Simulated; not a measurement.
Input:

```yaml
crystal:
  periodic: [false, false, false]
  atoms:
    - { symbol: B, position_ang: [0.0, 0.0, 0.0] }
    - { symbol: Cl, position_ang: [0.0, 0.0, 2.21] }
    - { symbol: Cl, position_ang: [1.6108, 0.0, -0.93] }
    - { symbol: Cl, position_ang: [-1.6108, 0.0, -0.93] }
    - { symbol: O, position_ang: [0.0715, -1.6212, 0.5392] }
    - { symbol: C, position_ang: [-0.5794, -2.7171, -0.0867] }
    - { symbol: H, position_ang: [0.1085, -3.5877, -0.1182] }
    - { symbol: H, position_ang: [-1.4893, -2.9859, 0.4895] }
    - { symbol: H, position_ang: [-0.8668, -2.4357, -1.1212] }
    - { symbol: H, position_ang: [0.053, -1.2026, 1.6085] }
basis:
  gaussian: { orbitals: def2-SVP }
hamiltonian:
  xc: b3lyp
relax:
  f_tol: 0.15
  max_steps: 25
  restrain:
    - { distance: [0, 4], at: 2.61, k: 30.0 }
    - { distance: [9, 1], at: 2.57, k: 30.0 }
    - { distance: [0, 1], at: 1.86, k: 30.0 }
    - { distance: [9, 4], at: 1.01, k: 30.0 }
```

Run as:

```bash
$ dft run input.yaml --threads 4 --pin off --max-ram 5120MiB --backend cpu --events-out ev --progress --plain --runs-dir out
```

Hardware: 4 threads of Arm Neoverse V2, on a shared host.

Task: Roughly how long does this run take, and how much memory?

Result: 17 s, with a peak of 0.3 GiB, for 9 ionic steps.
